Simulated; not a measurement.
Harmonic frequencies (cm⁻¹) at PBE0-D4/def2-TZVP from the program: 216, 216, 435, 435, 565, 565, 658, 892, 893, 893, 898, 898, 1023, 1024, 1065, 1065, 1087, 1087, 1256, 1256, 1305, 1305, 1437, 1516, 1516, 1585, 1585, 1646, 1646, 3184, 3184, 3194, 3194, 3204, 3204, 3209.

Task: Which molecule is it?
A. `c1ccc[cH+]cc1`
B. `O=S(=O)([O-])C(F)(F)C(F)(F)F`
C. `C=Cc1ccc([O-])cc1`
D. `O=C([CH-]C(=O)C(F)(F)F)C(F)(F)F`

Result: A.

Wall-clock time of a run on species here: PBE0-D4/def2-TZVP vibrational analysis, 5.2 min. It ran on 4 threads of Arm Neoverse V2. Shared host; development build.
